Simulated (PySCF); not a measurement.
Isomers of C4H13GeN, mass 149.026 u with the commonest isotopes. Theory: PySCF 2.14.0, PBE0-D3(BJ)/def2-SVP geometry optimisation, gas phase. One conformer each, none proved a minimum here; rigid rotors.

Question: Order these by radius of gyration √(Σ m r²/M), largest first.
A. `CC(C)[NH][GeH2][CH3]` (GeH2Me(NHiPr))
B. GeMe3(NHMe), `[NH]([Ge]([CH3])([CH3])[CH3])C`
C. GeHMe2(NHEt) (`CC[NH][GeH]([CH3])[CH3]`)

Answer: C (1.837 Å), A (1.801 Å), B (1.578 Å).

Question: Order these by rotational constant B, smallest first.
A. `C[NH][Ge]([CH3])([CH3])[CH3]` (GeMe3(NHMe))
B. `[GeH3][NH]C(C)(C)C` (GeH3(NHtBu))
C. `C(C)[N](CC)[GeH3]` (GeH3(NEt2))
D. GeHMe2(NHEt), `CC[NH][GeH]([CH3])[CH3]`

Answer: B (1152 MHz), D (1238 MHz), C (1575 MHz), A (1801 MHz).

Question: Order these by rotational constant A, smallest first.
A. GeH3(NEt2) (`CC[N]([GeH3])CC`)
B. GeHMe2(NHEt) (`[H][Ge]([CH3])([CH3])[NH]CC`)
C. `[CH3][GeH2][NH]C(C)C` (GeH2Me(NHiPr))
D. GeMe3(NHMe), `C[NH][Ge]([CH3])([CH3])[CH3]`

Answer: A (2529 MHz), D (2831 MHz), B (4321 MHz), C (4782 MHz).

```json
{"SMILES": "[H][Ge]([CH3])([CH3])[NH]CC", "point group": "C1", "Ia (u·Å²)": "116.95", "Ib (u·Å²)": "408.37", "Ic (u·Å²)": "480.82", "κ": "-0.89", "μa (D)": "0.34", "μb (D)": "0.32", "μc (D)": "0.99"}
{"SMILES": "[H][Ge]([H])([CH3])[NH]C(C)C", "point group": "C1", "Ia (u·Å²)": "105.68", "Ib (u·Å²)": "413.99", "Ic (u·Å²)": "447.18", "κ": "-0.95", "μa (D)": "0.00", "μb (D)": "0.90", "μc (D)": "0.07"}
{"SMILES": "[H][Ge]([H])([H])[NH]C(C)(C)C", "point group": "C1", "Ia (u·Å²)": "117.87", "Ib (u·Å²)": "438.70", "Ic (u·Å²)": "439.16", "κ": "-1.00", "μa (D)": "0.69", "μb (D)": "0.25", "μc (D)": "0.50"}
{"SMILES": "C[NH][Ge]([CH3])([CH3])[CH3]", "point group": "–", "Ia (u·Å²)": "178.51", "Ib (u·Å²)": "280.55", "Ic (u·Å²)": "283.41", "κ": "-0.97", "μa (D)": "0.20", "μb (D)": "0.09", "μc (D)": "0.62"}
{"SMILES": "[H][Ge]([H])([H])[N](CC)CC", "point group": "C1", "Ia (u·Å²)": "199.84", "Ib (u·Å²)": "320.85", "Ic (u·Å²)": "468.09", "κ": "-0.32", "μa (D)": "0.51", "μb (D)": "0.19", "μc (D)": "0.18"}
```

Timing: 5 timed runs behind this (PBE0-D3(BJ)/def2-SVP geometry optimisation; inputs of 19 atoms) took 69 s to 4.2 min of wall time each (median 1.7 min), on one thread of Arm Neoverse V1 or Intel Xeon at 2.5 GHz. The hosts were shared with other jobs.
